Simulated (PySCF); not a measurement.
A species of formula C10H12O has this rotational fingerprint, computed with PySCF, PBE0-D3(BJ)/def2-SVP geometry optimisation, gas phase:

| Property | Result |
| --- | --- |
| Rotational constants | A = 1493, B = 1187, C = 672.7 MHz |
| Dipole components | \|μa\| = 0.66 D, \|μb\| = 1.53 D, \|μc\| = 0.00 D |
| Inertial defect | -12.81 u·Å² |
| κ | 0.25 |

Question: Which structure is it? (One computed conformer of each.)
A. `[CH3:1][CH:2]([CH3:3])[C:4](=[O:5])[c:6]1[cH:7][cH:8][cH:9][cH:10][cH:11]1` with C1–C2–C4–O5 -22°, C2–C4–C6–C7 173°
B. `[CH2:1]=[C:2]([CH3:3])[c:4]1[cH:5][cH:6][c:7]([O:8][CH3:9])[cH:10][cH:11]1` with C1–C2–C4–C5 25°, C6–C7–O8–C9 -1° (p-isopropenylanisole)
C. `[CH3:1][O:2][c:3]1[c:4]([CH3:5])[cH:6][cH:7][c:8]2[c:9]1[CH2:10][CH2:11]2` with C1–O2–C3–C4 -179°
D. `[OH:1][C@@H:2]1[CH2:3][CH2:4][c:5]2[cH:6][cH:7][cH:8][cH:9][c:10]2[CH2:11]1` with H–O1–C2–C3 76°, O1–C2–C3–C4 -60°, C2–C3–C4–C5 -45°, C3–C4–C5–C6 -167°, C9–C10–C11–C2 -158°
E. `[CH2:1]=[C:2]([c:3]1[cH:4][cH:5][cH:6][cH:7][cH:8]1)[C@H:9]([CH3:10])[OH:11]` with C1–C2–C3–C4 -43°, C1–C2–C9–C10 125°, C2–C9–O11–H 70°

Answer: C. It is COc1c(C)ccc2c1CC2, an asymmetric top, point group Cs. The candidates at the same level (rigid rotor, commonest isotopes):

| SMILES | A (MHz) | B (MHz) | C (MHz) | μa (D) | μb (D) | μc (D) | Δ (u·Å²) | point group | rotor |
| --- | --- | --- | --- | --- | --- | --- | --- | --- | --- |
| COc1c(C)ccc2c1CC2 | 1493 | 1187 | 672.7 | 0.66 | 1.53 | 0.00 | -12.81 | Cs | asymmetric top |
| C=C(C)c1ccc(OC)cc1 | 3266 | 570.6 | 494.5 | 0.97 | 0.75 | 0.26 | -18.55 | C1 | near-prolate asymmetric top |
| O[C@@H]1CCc2ccccc2C1 | 2252 | 883.8 | 724.4 | 0.99 | 0.35 | 0.86 | -98.50 | C1 | asymmetric top |
| C=C(c1ccccc1)[C@H](C)O | 2374 | 684.6 | 608.2 | 0.89 | 0.02 | 1.29 | -120.16 | C1 | near-prolate asymmetric top |
| CC(C)C(=O)c1ccccc1 | 2448 | 689.0 | 584.1 | 1.26 | 2.47 | 0.13 | -74.80 | C1 | asymmetric top |

`CC(C)C(=O)c1ccccc1` has A 64 % too high; `O[C@@H]1CCc2ccccc2C1` has A 51 % too high; `C=C(C)c1ccc(OC)cc1` has A 119 % too high; `C=C(c1ccccc1)[C@H](C)O` has A 59 % too high. In the right answer the mirror of this Cs structure is the ab plane, so μc vanishes by symmetry (the 0.02 D computed is a residue). No structure here is proved a minimum.

Time and hardware: 5 timed runs behind this (PBE0-D3(BJ)/def2-SVP geometry optimisation; inputs of 23 atoms) took 2.3 to 3.8 min of wall time each (median 2.9 min), on 1 to 2 threads of various Intel Xeon processors (where recorded). Some hosts were shared with other jobs, which can slow a run.
